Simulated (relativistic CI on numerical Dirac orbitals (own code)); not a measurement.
# Calculated levels, Cf III

These numbers are calculated, not measured: Dirac-Coulomb-Breit CI, separate exchange-only KLI orbitals for each configuration, model QED, valence Slater integrals scaled by 0.75 (own radial code, finite nucleus).

Configurations in the expansion (outside the closed core [Rn]): 5f10.

The lowest level is 5f10 5I_8, with 75 % of that term; Hund's rules for 5f10 give 5I with J = 8, in agreement.

| No. | Configuration | Term | J | E (eV) | % | Next component (%) | Landé g | jj configuration (%) |
| --- | --- | --- | --- | --- | --- | --- | --- | --- |
| 1 | 5f10 | 5I | 8 | 0.0000 | 75 | 22 3K | 1.214 | 5f7/2^4 (82) |
| 2 | 5f10 | 5I | 7 | 1.1176 | 88 | 10 3K | 1.159 | 5f5/2^5 5f7/2^5 (89) |
| 3 | 5f10 | 3G | 5 | 1.1577 | 42 | 28 5F | 1.197 | 5f7/2^4 (87) |
| 4 | 5f10 | 3D | 2 | 1.3976 | 28 | 25 3P | 1.268 | 5f7/2^4 (94) |
| 5 | 5f10 | 5I | 6 | 1.4084 | 49 | 34 3H | 1.121 | 5f7/2^4 (48) |
| 6 | 5f10 | 5F | 4 | 1.8806 | 29 | 28 3F | 1.097 | 5f7/2^4 (64) |
| 7 | 5f10 | 5F | 4 | 1.9954 | 26 | 22 5I | 1.020 | 5f5/2^5 5f7/2^5 (45) |
| 8 | 5f10 | 5I | 5 | 2.0054 | 47 | 26 5F | 1.069 | 5f5/2^5 5f7/2^5 (76) |
| 9 | 5f10 | 3K | 8 | 2.0241 | 37 | 21 5I | 1.095 | 5f5/2^5 5f7/2^5 (72) |
| 10 | 5f10 | 5G | 6 | 2.2813 | 62 | 28 5I | 1.239 | 5f5/2^5 5f7/2^5 (47) |
| 11 | 5f10 | 5S | 2 | 2.3244 | 49 | 13 5F | 1.557 | 5f5/2^5 5f7/2^5 (67) |
| 12 | 5f10 | 3G | 4 | 2.3992 | 29 | 23 5G | 1.135 | 5f5/2^5 5f7/2^5 (64) |
| 13 | 5f10 | 5F | 3 | 2.4501 | 64 | 19 3D | 1.236 | 5f5/2^5 5f7/2^5 (89) |
| 14 | 5f10 | 3D | 1 | 2.5219 | 46 | 41 5F | 0.421 | 5f5/2^5 5f7/2^5 (94) |
| 15 | 5f10 | 5G | 5 | 2.6503 | 36 | 34 5F | 1.257 | 5f5/2^5 5f7/2^5 (72) |
| 16 | 5f10 | 3L | 9 | 2.7075 | 83 | 17 3M | 1.094 | 5f5/2^5 5f7/2^5 (99) |
| 17 | 5f10 | 3K | 7 | 2.8182 | 53 | 22 3I | 1.030 | 5f5/2^5 5f7/2^5 (74) |
| 18 | 5f10 | 3F | 2 | 2.8589 | 44 | 20 1D | 0.827 | 5f5/2^5 5f7/2^5 (59) |
| 19 | 5f10 | 5I | 4 | 2.9624 | 26 | 25 3F | 1.089 | 5f5/2^5 5f7/2^5 (43) |
| 20 | 5f10 | 5G | 3 | 3.0840 | 39 | 35 3F | 1.042 | 5f5/2^5 5f7/2^5 (90) |
| 21 | 5f10 | 3H | 6 | 3.1210 | 54 | 15 5I | 1.138 | 5f5/2^4 5f7/2^6 (56) |
| 22 | 5f10 | 3M | 10 | 3.2156 | 92 | 8 1N | 1.091 | 5f5/2^5 5f7/2^5 (92) |
| 23 | 5f10 | 5G | 5 | 3.3285 | 40 | 24 5I | 1.096 | 5f5/2^4 5f7/2^6 (47) |
| 24 | 5f10 | 3K | 6 | 3.3584 | 44 | 23 1I | 0.974 | 5f5/2^5 5f7/2^5 (62) |
| 25 | 5f10 | 3F | 3 | 3.5657 | 32 | 29 5D | 1.260 | 5f5/2^5 5f7/2^5 (78) |
| 26 | 5f10 | 5F | 2 | 3.5901 | 56 | 12 3P | 1.158 | 5f5/2^4 5f7/2^6 (75) |
| 27 | 5f10 | 1L | 8 | 3.7152 | 46 | 33 3L | 1.007 | 5f5/2^5 5f7/2^5 (55) |
| 28 | 5f10 | 3P | 0 | 3.7179 | 79 | 17 5D |  | 5f5/2^4 5f7/2^6 (44) |
| 29 | 5f10 | 3I | 5 | 3.7274 | 35 | 25 3G | 1.018 | 5f5/2^5 5f7/2^5 (66) |
| 30 | 5f10 | 1G | 4 | 3.8172 | 40 | 21 5D | 1.085 | 5f5/2^5 5f7/2^5 (62) |

Energies count from the lowest computed level. Filled j subshells are mostly left out of the jj labels.

The mean weight of the leading LS term, summed over parents, in these 30 levels is 49 %, and that of the leading jj configuration (from the same eigenvectors) 70 %, so jj coupling describes them better and the LS labels are nominal.

One configuration and one scale for all Slater integrals: terms of lower spin can come out thousands of cm⁻¹ low, and their order can be wrong.

LS names give the leading component of a level, which can be under half, so a name can repeat, a term be missing and a line seem to break the LS rules.

The calculation behind this needed 0.51 s on one thread (processor not recorded).
